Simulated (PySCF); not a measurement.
One of the candidates below gave these computed data.

All candidates are C6H9NS.

| technique | computed result |
| --- | --- |
| Dipole | 0.70 D [wB97X-D/def2-SVPD] |
| Triplet | lowest triplet excitation (Tamm–Dancoff): 3.80 eV [TDA wB97X-D/def2-SVPD] |
| UV, first state | lowest singlet excitation: 5.46 eV (227 nm, f = 0.098) [TDDFT wB97X-D/def2-SVPD] |
| Rotational structure | rotational constants A, B, C: 3.302, 1.257, 0.980 GHz [GFN2-xTB] |
| Polarisability | 94.4 au [wB97X-D/def2-SVPD] |

Electronic properties: PySCF, gas phase, density fitting. Levels stand in brackets. One conformer (not necessarily the lowest) at the GFN2-xTB geometry, without solvent, vibrations or thermal averaging.

**Question.** Which candidate is it?
A. `CSc1cccn1C`
B. `CN(C)c1cccs1`
C. `CCc1nc(C)cs1`
D. `C#CCN(C)C(C)=S`

**Answer.** C. It is `CCc1nc(C)cs1`. Numbering: `[CH3:1][CH2:2][c:3]1[n:4][c:5]([CH3:6])[cH:7][s:8]1`. Its formula, C6H9NS, gives 3 degrees of unsaturation: 1 ring and 2 π bonds in the structure found (Kekulé form). The optimised geometry has point group C1 and is an asymmetric top.

The others, at the same levels:
- `CSc1cccn1C` fails: its computed lowest singlet excitation is 5.05 eV (245 nm, f = 0.000) (against 5.46 eV), lowest triplet excitation (Tamm–Dancoff) is 4.26 eV (against 3.80 eV) and static isotropic polarisability is 97.6 au (against 94.4 au).
- `C#CCN(C)C(C)=S` fails: its computed lowest singlet excitation is 3.51 eV (354 nm, f = 0.000) (against 5.46 eV), lowest triplet excitation (Tamm–Dancoff) is 3.23 eV (against 3.80 eV) and static isotropic polarisability is 102.1 au (against 94.4 au).
- `CN(C)c1cccs1` fails: its computed lowest singlet excitation is 4.93 eV (251 nm, f = 0.193) (against 5.46 eV), lowest triplet excitation (Tamm–Dancoff) is 3.46 eV (against 3.80 eV) and static isotropic polarisability is 97.4 au (against 94.4 au).

Each candidate is one conformer, not necessarily the lowest. The conformers computed, where there is a choice (atom-mapped SMILES and torsion angles):
- `[CH3:1][CH2:2][c:3]1[n:4][c:5]([CH3:6])[cH:7][s:8]1`: C1–C2–C3–N4 112°
- `[CH3:1][S:2][c:3]1[cH:4][cH:5][cH:6][n:7]1[CH3:8]`: C1–S2–C3–C4 0°
- `[CH:1]#[C:2][CH2:3][N:4]([CH3:5])[C:6]([CH3:7])=[S:8]`: C2–C3–N4–C5 59°, C3–N4–C6–C7 179°
- `[CH3:1][N:2]([CH3:3])[c:4]1[cH:5][cH:6][cH:7][s:8]1`: C1–N2–C4–C5 -18°

Timing: 4 timed runs behind this (TDDFT wB97X-D/def2-SVPD; inputs of 17 atoms) needed 53 s to 1.8 min of wall time each, on one thread of Arm Neoverse V1 (where recorded). Some hosts were shared with other jobs.
